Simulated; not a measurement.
All-electron atom: W3+ in [Xe] 4f14 5d3.

Calculated with a radial shooting solver on a logarithmic mesh with Libxc functionals: scalar-relativistic Kohn-Sham, PBE, spin-polarised, spherical densities, finite nucleus; open shells are filled with parallel spins first (spin-orbit coupling, left out, can overturn this in heavy ions); Fermi nuclear charge, rms radius 5.3658 fm.

Energy parts (hartree):
part                       energy
total                 -16138.2193
kinetic                17775.6655
electron-nucleus      -39821.3815
Hartree                 6229.4317
exchange-correlation    -321.9350

Orbitals (lengths in bohr, moments of r in powers of bohr; r(90%) holds 90 % of the orbital's charge):
orbital,occ.,eigenvalue (hartree),<r^4>,r(90%),<r^2>,<1/r>
1s down,1,-2554.048,5.819e-07,0.0334,0.0004631,87.05
1s up,1,-2554.048,5.819e-07,0.0334,0.0004631,87.05
2s up,1,-441.7350,0.00008754,0.120,0.007121,20.35
2s down,1,-441.7293,0.00008754,0.120,0.007121,20.35
2p up,3,-386.5434,0.00006873,0.113,0.005891,18.45
2p down,3,-386.5389,0.00006873,0.113,0.005891,18.45
3s up,1,-102.5539,0.003218,0.295,0.04622,7.538
3s down,1,-102.5525,0.003218,0.295,0.04622,7.538
3p up,3,-86.20183,0.003462,0.301,0.04698,6.961
3p down,3,-86.20020,0.003462,0.301,0.04698,6.961
3d up,5,-67.36945,0.002676,0.283,0.03897,6.577
3d down,5,-67.36586,0.002676,0.283,0.03897,6.577
4s up,1,-22.00196,0.07553,0.645,0.2282,3.203
4s down,1,-21.99722,0.07553,0.645,0.2282,3.203
4p up,3,-16.63635,0.1007,0.695,0.2599,2.911
4p down,3,-16.63202,0.1007,0.695,0.2599,2.910
4d up,5,-9.82869,0.1484,0.767,0.3031,2.589
4d down,5,-9.82347,0.1479,0.766,0.3028,2.590
5s up,1,-3.98703,2.395,1.53,1.278,1.251
5s down,1,-3.93267,2.333,1.52,1.262,1.261
5p up,3,-2.66897,4.575,1.80,1.738,1.056
5p down,3,-2.59635,4.461,1.79,1.713,1.067
4f up,7,-2.28878,0.5116,1.01,0.4651,2.082
4f down,7,-2.27660,0.4859,1.000,0.4568,2.090
5d up,3,-1.18031,20.78,2.65,3.531,0.7322
5d down,0,-1.08961,21.42,2.67,3.564,0.7334

The highest occupied level is 5d up at -32.118 eV. The spin density at the nucleus is -16.11 e/bohr^3 (1s -0.07, 2s -1.13, 3s 0.18, 4s 1.25, 5s -16.34). Spin moment in Bohr magnetons: 3.

The run behind this needed 0.39 s of wall time on one thread (processor not recorded).
